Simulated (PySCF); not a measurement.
This PySCF input asks for the NMR shieldings of SMILES [C@@H]([SiH2]C)([SiH3])[SiH2]C[SiH3], C3H16Si4; the geometry comes from GFN2-xTB.

```python
import basis_set_exchange as bse
import numpy as np
from pyscf import gto, dft
from pyscf.prop import nmr

atoms = """
C     2.561563   -0.404579   -1.202986
Si    1.309439    0.947483   -0.759423
C     0.319337    0.463712    0.795721
Si    1.398106    0.369265    2.357822
Si   -0.731003   -1.107983    0.583653
C    -1.926332   -0.943585   -0.884369
Si   -3.071784    0.566369   -0.834843
H     3.126192   -0.139597   -2.091595
H     2.069653   -1.353343   -1.395904
H     3.272181   -0.559635   -0.396865
H     0.409442    1.164690   -1.904847
H     2.023662    2.213028   -0.516803
H    -0.387492    1.282254    0.961320
H     2.177599    1.602215    2.515197
H     2.319949   -0.767215    2.281272
H     0.553269    0.202491    3.544719
H    -1.522692   -1.351260    1.801027
H     0.133267   -2.282773    0.377897
H    -1.356561   -0.923804   -1.813124
H    -2.536964   -1.845466   -0.925378
H    -4.057097    0.477015   -1.919077
H    -3.786053    0.615534    0.444044
H    -2.302433    1.802170   -1.007379
"""
names = dict.fromkeys(["C", "Si", "H"], "pcSseg-1")
basis = {el: gto.basis.parse(bse.get_basis(n, elements=[el], fmt="nwchem")) for el, n in names.items()}
mol = gto.M(atom=atoms, basis=basis, charge=0, verbose=0)
mf = dft.RKS(mol, xc="PBE0")
mf.grids.level = 2
mf.grids.alignment = dft.numint.BLKSIZE   # the property module wants whole blocks of grid points
mf.conv_tol = 1e-9
mf.kernel()

calc = nmr.RKS(mf)   # GIAO
C = mf.mo_coeff
Co = C[:, mf.mo_occ > 0]
resp = mf.gen_response(singlet=True, hermi=2)
def vind(x):   # induced exchange potential for any number of trial vectors
    d = np.einsum("pi,xij,qj->xpq", C, 2 * x.reshape(-1, C.shape[1], Co.shape[1]), Co, optimize=True)
    return np.einsum("xpq,pi,qj->xij", resp(d - d.transpose(0, 2, 1)), C, Co, optimize=True).ravel()
mo1, _ = nmr.rhf.solve_mo1(calc, with_cphf=vind)
sigma = calc.kernel(mo1)
for i, s in enumerate(sigma):   # ppm
    w = np.linalg.eigvalsh((s + s.T) / 2)
    print("%2d %-2s iso %8.1f  s11 %8.1f  s22 %8.1f  s33 %8.1f" % (i, mol.atom_pure_symbol(i), w.mean(), *w))
```

Problem. What does it print?

Solution. 
```
 0 C  iso    195.4  s11    191.2  s22    194.7  s33    200.3
 1 Si iso    392.5  s11    358.7  s22    382.4  s33    436.4
 2 C  iso    202.8  s11    194.4  s22    197.9  s33    216.1
 3 Si iso    420.8  s11    382.3  s22    403.4  s33    476.8
 4 Si iso    388.6  s11    346.2  s22    383.7  s33    436.0
 5 C  iso    199.1  s11    191.9  s22    196.1  s33    209.2
 6 Si iso    425.4  s11    398.0  s22    408.8  s33    469.4
 7 H  iso     31.7  s11     27.0  s22     27.7  s33     40.4
 8 H  iso     31.5  s11     26.1  s22     30.8  s33     37.5
 9 H  iso     31.5  s11     26.1  s22     30.2  s33     38.2
10 H  iso     27.2  s11     22.9  s22     27.2  s33     31.5
11 H  iso     27.3  s11     23.6  s22     25.3  s33     33.0
12 H  iso     32.5  s11     26.7  s22     29.8  s33     40.8
13 H  iso     27.6  s11     23.8  s22     25.5  s33     33.6
14 H  iso     27.8  s11     24.1  s22     26.5  s33     32.8
15 H  iso     27.6  s11     23.5  s22     25.8  s33     33.6
16 H  iso     27.3  s11     23.0  s22     26.4  s33     32.5
17 H  iso     27.2  s11     23.7  s22     26.1  s33     31.8
18 H  iso     31.7  s11     26.7  s22     30.0  s33     38.3
19 H  iso     32.0  s11     26.0  s22     28.8  s33     41.1
20 H  iso     27.6  s11     23.8  s22     25.0  s33     34.0
21 H  iso     27.9  s11     24.3  s22     26.2  s33     33.1
22 H  iso     27.8  s11     23.6  s22     28.1  s33     31.6
```

These numbers come from an equivalent density-fitted implementation of the same equations, which agrees with the script to about 0.01 ppm for H and up to a few tenths of a ppm for heavy atoms, so last digits may differ.

Problem. Turn these shieldings into chemical shifts. References, each an isolated molecule treated in the same way: TMS for ¹³C (186.93 ppm) and ²⁹Si (349.16 ppm) and ¹H (31.72 ppm).

Solution. Averaging equivalent atoms: C 0: -8.5; C 5: -12.1; C 2: -15.9; Si 4: -39.5; Si 1: -43.3; Si 3: -71.7; Si 6: -76.2; H 17: 4.52; H 10: 4.50; H 11: 4.43; H 16: 4.39; H 13/14/15: 4.04; H 20/21/22: 3.97; H 7/8/9: 0.16; H 18: 0.06; H 19: -0.25; H 12: -0.75 ppm. 

Size and cost of the density-fitted run: 227 basis functions, 110 s wall time on 1 thread of an Arm Neoverse N1, shared host; peak memory 1.1 GiB.
